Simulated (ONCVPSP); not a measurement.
## V ONCV: all-electron and pseudo phase curves

ONCVPSP 4.0.1 input, shortened (lines: element, Z, core and valence counts, functional; n l f; lmax; l rc ep ncon nbas qcut; lloc lpopt rc5 dvloc0; l nproj debl; icmod fcfact rcfact), PBE, scalar-relativistic:

```
  V 23.00    5    2        4      upf
    1    0    2.00
    2    0    2.00
    2    1    6.00
    3    0    2.00
    3    1    6.00
    3    2    3.00
    4    0    2.00
    2
    0    2.30    0.00    4    7    3.50
    1    2.40    0.12    5    8    3.30
    2    1.90    0.00    3    8    7.10
    4    5    1.55    0.00
    0    2    3.30
    1    2    3.00
    2    2    1.00
    0    0.00    0.00
```

The phase is arctan(r·R′/R) of the radial function R(r), unwrapped; energies in Ha, scanned from -2 to 5 Ha. A pole is an energy at which the radial function vanishes at the test radius. The pseudo phase is shifted by a multiple of π to meet the all-electron one at the reference energy, and phase errors are pseudo minus all-electron; the curves can meet again beyond the range given. Levels narrower than the energy grid can be missing from the lists of poles.

```json
{"channel": "s", "radius (bohr)": "2.33", "reference energy (Ha)": "-0.17", "poles, all-electron": "1.68", "poles, pseudo": "1.23, 1.73", "unbroken range about the reference energy with phases within 0.05 rad": "below 1.2", "phase error 1 Ha above the reference energy (rad)": "-0.014"}
{"channel": "p", "radius (bohr)": "2.44", "reference energy (Ha)": "0.12", "poles, all-electron": "-1.58, 1.88", "poles, pseudo": "1.78, 3.66", "unbroken range about the reference energy with phases within 0.05 rad": "-1.1 to 3.4", "phase error 1 Ha above the reference energy (rad)": "-0.016"}
{"channel": "d", "radius (bohr)": "1.93", "reference energy (Ha)": "-0.19", "poles, all-electron": "0.18, 4.60", "poles, pseudo": "0.18, 4.89", "unbroken range about the reference energy with phases within 0.05 rad": "the whole range", "phase error 1 Ha above the reference energy (rad)": "-0.000"}
```

Note: no bound ghost flagged; GHOST(+) flagged for s at 35.5 eV, p at 99.0 eV.

Phases in the p channel:

```tsv
E (Ha)	all-electron	pseudo
-1.98	1.232	-1.838
-1.62	-1.359	-1.875
-1.26	-1.861	-1.928
-0.90	-1.978	-2.016
-0.54	-2.159	-2.186
-0.18	-2.593	-2.606
0.18	-3.573	-3.574
0.54	-4.225	-4.237
0.90	-4.471	-4.486
1.26	-4.592	-4.608
1.62	-4.668	-4.685
1.98	-4.728	-4.743
2.34	-4.783	-4.797
2.70	-4.847	-4.856
3.06	-4.942	-4.942
3.42	-5.136	-5.249
3.78	-5.817	-8.037
4.14	-7.132	-8.367
4.50	-7.519	-9.078
4.86	-7.652	-10.124
```

The ONCVPSP run behind this needed 6.4 s (wall time) on one thread (processor not recorded).
